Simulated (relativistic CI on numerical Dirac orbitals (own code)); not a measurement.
# Calculated levels, Db⁷⁺

Method of calculation: Dirac-Coulomb-Breit CI, separate exchange-only KLI orbitals for each configuration, QED by a radiative potential, unscaled Slater integrals (own radial code, finite nucleus).

CI space (outside the closed core [Xe] 4f14): 5d10 5f12 6s2 6p6, 5d10 5f14 6s2 6p4, 5d10 5f13 6s2 6p5, 5d10 5f12 6s2 6p5 6d, 5d10 5f10 6s2 6p6 6d2, 5d10 5f11 6s2 6p6 6d, 5d10 5f13 6s2 6p4 6d, 5d10 5f11 6s2 6p6 7s, 5d10 5f13 6s2 6p4 7s, 5d10 5f14 6s 6p5, 5d10 5f14 6p6, 5d10 5f11 6s2 6p6 5g, 5d10 5f12 6s2 6p5 7s, 5d10 5f13 6s 6p6, 5d10 5f12 6s 6p6 6d, 5d10 5f13 6s2 6p4 7p, 5d10 5f11 6s2 6p6 7p, 5d10 5f12 6s2 6p5 6g, 5d10 5f10 6s2 6p6 7s2, 5d10 5f12 6s 6p6 6f, 5d10 5f11 6s2 6p6 7d, 5d10 5f13 6s2 6p4 5g, 5d10 5f11 6s2 6p6 8s, 5d10 5f12 6s2 6p5 7d, 5d9 5f13 6s2 6p6, 5d10 5f11 6s2 6p6 9s, 5d10 5f13 6p6 6d, 5d9 5f14 6s 6p6. Levels of other configurations are missing.

```
No.         Configuration  Term   J   E (eV)    %           Next component (%)        jj configuration (%)
 41          5f11(2D°) 6d   3F°   2  35.6612   23                       18 3D°          5f7/2^5 6d3/2 (63)
 42  5f12(3H) 6p5<2G°> 6d   3I°   6  35.7712   20                       15 1I°  5f7/2^6 6p3/2^3 6d3/2 (52)
 43     5d10 5f14 6s2 6p4    3P   1  35.7851  100                                      6p1/2 6p3/2^3 (100)
 44  5f12(3F) 6p5<2D°> 6d   3G°   4  35.7924   16                       15 3H°  5f7/2^6 6p3/2^3 6d3/2 (55)
 45  5f12(1G) 6p5<2H°> 6d   3G°   5  35.8978   24                       20 5F°  5f7/2^6 6p3/2^3 6d3/2 (66)
 46  5f12(1G) 6p5<2G°> 6d   3F°   3  36.1355   20                       18 3D°  5f7/2^6 6p3/2^3 6d3/2 (56)
 47  5f12(3H) 6p5<4H°> 6d   5G°   6  36.1456   34                       19 3H°  5f7/2^6 6p3/2^3 6d3/2 (66)
 48          5f11(2D°) 6d   3D°   1  36.1859   18  15 5d10 5f12 6s2 6p5 6d 3D°          5f7/2^5 6d3/2 (50)
 49  5f12(1G) 6p5<2F°> 6d   3G°   3  36.2436   19                       18 3F°  5f7/2^6 6p3/2^3 6d3/2 (62)
 50  5f12(3H) 6p5<4I°> 6d   5H°   7  36.2600   16  14 5d10 5f11 6s2 6p6 6d 3I°  5f7/2^6 6p3/2^3 6d3/2 (45)
 51  5f12(3H) 6p5<2H°> 6d   3F°   4  36.2838   22                       18 5D°  5f7/2^6 6p3/2^3 6d3/2 (58)
 52  5f12(1D) 6p5<2F°> 6d   3D°   2  36.3055   25                       17 3F°  5f7/2^6 6p3/2^3 6d3/2 (64)
 53  5f12(3H) 6p5<4I°> 6d   3L°   9  36.3273   52                       33 5L°  5f7/2^6 6p3/2^3 6d3/2 (91)
 54  5f12(1G) 6p5<2G°> 6d   3G°   5  36.3825   23                       15 5G°  5f7/2^6 6p3/2^3 6d3/2 (66)
 55          5f11(2H°) 6d   3F°   4  36.3974   14  13 5d10 5f12 6s2 6p5 6d 5D°  5f7/2^6 6p3/2^3 6d3/2 (41)
 56  5d10 5f11 6s2 6p6 6d   3H°   6  36.4359   14                       12 5G°          5f7/2^5 6d3/2 (35)
 57          5f11(2P°) 6d   3P°   0  36.4661   36                       24 5D°          5f7/2^5 6d3/2 (54)
 58  5f12(3H) 6p5<2G°> 6d   3D°   3  36.4676   15                       12 3F°  5f7/2^6 6p3/2^3 6d3/2 (36)
 59  5f12(1D) 6p5<2P°> 6d   3F°   2  36.5949   17                       15 3D°  5f7/2^6 6p3/2^3 6d3/2 (54)
 60  5f12(3H) 6p5<4H°> 6d   3K°   8  36.5966   31                       21 5K°  5f7/2^6 6p3/2^3 6d3/2 (82)
 61  5f12(3H) 6p5<4I°> 6d   5H°   7  36.6682   49                       15 3I°  5f7/2^6 6p3/2^3 6d3/2 (67)
 62          5f11(2D°) 6d   3P°   1  36.6916   21  15 5d10 5f12 6s2 6p5 6d 3P°          5f7/2^5 6d3/2 (44)
 63          5f11(4I°) 6d   5K°   9  36.7058   39  28 5d10 5f12 6s2 6p5 6d 5K°          5f7/2^5 6d5/2 (57)
 64  5f12(3H) 6p5<4G°> 6d   5F°   5  36.7413   24                       13 5G°  5f7/2^6 6p3/2^3 6d3/2 (34)
 65          5f11(4I°) 6d   5G°   5  36.8016   37                       22 5H°  5f5/2^5 5f7/2^6 6d3/2 (48)
 66  5f12(1D) 6p5<2F°> 6d   3F°   3  36.8392   16                       11 3D°  5f7/2^6 6p3/2^3 6d3/2 (46)
 67  5f12(1G) 6p5<2G°> 6d   3G°   4  36.9344   21                       21 3F°  5f7/2^6 6p3/2^3 6d3/2 (74)
 68          5f11(4I°) 6d   5L°  10  36.9512   82                       12 3M°          5f7/2^5 6d5/2 (86)
 69          5f11(4I°) 6d   5G°   6  37.0220   12                       11 5H°  5f7/2^6 6p3/2^3 6d3/2 (28)
 70          5f11(2D°) 6d   3G°   4  37.0706   13  12 5d10 5f12 6s2 6p5 6d 3F°  5f7/2^6 6p3/2^3 6d3/2 (29)
 71  5f12(3H) 6p5<4I°> 6d   5H°   7  37.1112   23                       20 3I°  5f7/2^6 6p3/2^3 6d3/2 (64)
 72  5f12(3F) 6p5<4G°> 6d   5I°   8  37.1968   35  19 5d10 5f11 6s2 6p6 6d 5I°          5f7/2^5 6d5/2 (41)
 73          5f11(4I°) 6d   5H°   7  37.2036   17  13 5d10 5f12 6s2 6p5 6d 3I°          5f7/2^5 6d5/2 (38)
 74  5d10 5f12 6s2 6p5 6d   3H°   6  37.3219   17                       15 3I°  5f7/2^6 6p3/2^3 6d3/2 (49)
 75  5f13 6p4(3P)<4G°> 6d   5D°   4  37.3577   18  12 5d10 5f12 6s2 6p5 6d 5F°  5f7/2^7 6p3/2^2 6d3/2 (37)
 76  5f12(1G) 6p5<2F°> 6d   3D°   2  37.3872   21                       20 3F°  5f7/2^6 6p3/2^3 6d3/2 (50)
 77  5f12(3H) 6p5<4I°> 6d   5L°  10  37.4127   92   4 5d10 5f11 6s2 6p6 6d 5L°  5f7/2^6 6p3/2^3 6d5/2 (90)
 78  5f12(3H) 6p5<4I°> 6d   5I°   8  37.4517   33                       24 5K°  5f7/2^6 6p3/2^3 6d3/2 (68)
 79  5f12(3H) 6p5<4H°> 6d   5G°   6  37.4734   21                       14 3H°  5f7/2^6 6p3/2^3 6d3/2 (36)
 80  5f12(3F) 6p5<2D°> 6d   3F°   3  37.5101   15                       13 1F°  5f7/2^6 6p3/2^3 6d3/2 (54)
 81  5f12(1D) 6p5<2P°> 6d   3D°   1  37.5731   35  10 5d10 5f11 6s2 6p6 6d 5D°  5f7/2^6 6p3/2^3 6d3/2 (55)
 82  5f12(1D) 6p5<2P°> 6d   3F°   2  37.6139   18                       10 3D°  5f7/2^6 6p3/2^3 6d5/2 (31)
 83  5d10 5f12 6s2 6p5 6d   3F°   4  37.6657   12                       12 1G°  5f7/2^6 6p3/2^3 6d3/2 (34)
 84          5f11(4I°) 6d   3G°   5  37.7033   38  10 5d10 5f12 6s2 6p5 6d 3G°          5f7/2^5 6d5/2 (33)
 85  5f12(3F) 6p5<4G°> 6d   5H°   7  37.7163   24                       20 3I°  5f7/2^6 6p3/2^3 6d5/2 (36)
```

Energies count from the lowest computed level; ° marks odd parity. Percentages are summed over parent terms; the parents shown are those of the largest component, closed shells are left out there, and <> holds an intermediate term. Filled j subshells are mostly left out of the jj labels.

The mean weight of the leading LS term, summed over parents, in these 45 levels is 28 %, and that of the leading jj configuration (from the same eigenvectors) 54 %, so jj coupling describes them better and the LS labels are nominal.

At this charge configurations can still be misplaced by up to about 7 % of their energy. Terms inside the open d or f shell come out 10 to 20 % too wide with unscaled integrals. Levels and lines within the n = 5 or 6 shells can be off by up to 10 % or somewhat more, and those that change n by about 2 %, since core polarisation is missing. Levels that differ in their count of f electrons can be misplaced by several ten thousand cm⁻¹, since the correlation energy of f electrons is missing or only estimated; rates across such gaps can be off by orders of magnitude.

LS names give the leading component of a level, which can be under half, so a name can repeat, a term be missing and a line seem to break the LS rules.

The calculation behind this took 33 s on one thread (processor not recorded).
